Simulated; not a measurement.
Reactions of `C[O][Sc]([OH])[OH]`.

Isolated molecules relaxed with PBE0-D4/def2-TZVP; ΔE leaves out vibrations. CBS: MP2 limit from def2 TZ/QZ plus the TZ coupled-cluster correction, frozen cores. This one scheme is used for every species. DFT in def2-TZVPP. Triplets are unrestricted, without spin–orbit coupling. For Ge, Sc outer-core shells are correlated without core-valence functions, which leaves a few kJ/mol of doubt a bond. Scalar relativity is left out up to krypton. Each species was taken in one conformer, which may not be the lowest.

| reaction | PBE0-D4 (kJ/mol) | PBE-D4 (kJ/mol) | MP2/CBS(def2) (kJ/mol) | CCSD(T)/CBS(def2) (kJ/mol) |
| --- | --- | --- | --- | --- |
| `C[O][Sc]([OH])[OH]` + HCl → `[OH][Sc]([OH])[Cl]` + CH₃OH | -52 | -45 | -45 | -46 |
| `C[O][Sc]([OH])[OH]` → `[CH2]` (triplet) + `[OH][Sc]([OH])[OH]` | 385 | 396 | 392 | 385 |
| `C[O][Sc]([OH])[OH]` + H–F → `[OH][Sc]([OH])[F]` + CH₃OH | -53 | -54 | -40 | -43 |
| `C[O][Sc]([OH])[OH]` + `O[SiH2]S` → `CO[SiH2]S` + `[OH][Sc]([OH])[OH]` | 13 | 14 | 12 | 12 |
| `C[O][Sc]([OH])[OH]` + NH₃ → `C[O][Sc]([NH2])[OH]` + H₂O | 66 | 65 | 69 | 67 |
| `C[O][Sc]([OH])[OH]` + `C[SiH2]F` → `[CH3][Sc]([OH])[OH]` + `CO[SiH2]F` | 93 | 98 | 90 | 87 |
| `C[O][Sc]([OH])[OH]` + `O[SiH3]` → `[OH][Sc]([OH])[O][SiH3]` + CH₃OH | -22 | -18 | -23 | -24 |
| `C[O][Sc]([OH])[OH]` + NH₃ → `[NH2][Sc]([OH])[OH]` + CH₃OH | 73 | 73 | 78 | 76 |
| `C[O][Sc]([OH])[OH]` + `[OH][GeH]([F])[SH]` → `C[O][GeH]([F])[SH]` + `[OH][Sc]([OH])[OH]` | 7 | 7 | 5 | 5 |
| `C[O][Sc]([OH])[OH]` + H₂O → `[OH][Sc]([OH])[OH]` + CH₃OH | 7 | 8 | 11 | 10 |

Largest T1 diagnostic: 0.016, for `[OH][Sc]([OH])[F]`.

Wall-clock times of runs on species here (2 to 11 atoms): PBE-D4/def2-TZVPP single point (21 runs), 0.2 to 4.6 s each on 2 to 4 threads, plus one NVIDIA H100 GPU for one of the runs; PBE0-D4/def2-TZVP vibrational analysis (20 runs), 0.8 s to 2.5 min each on 2 to 4 threads, plus one NVIDIA H100 GPU for 2 of the runs. They ran on various AMD EPYC and Arm Neoverse processors (where recorded). Some hosts and some GPUs were shared, and the program was a development build.
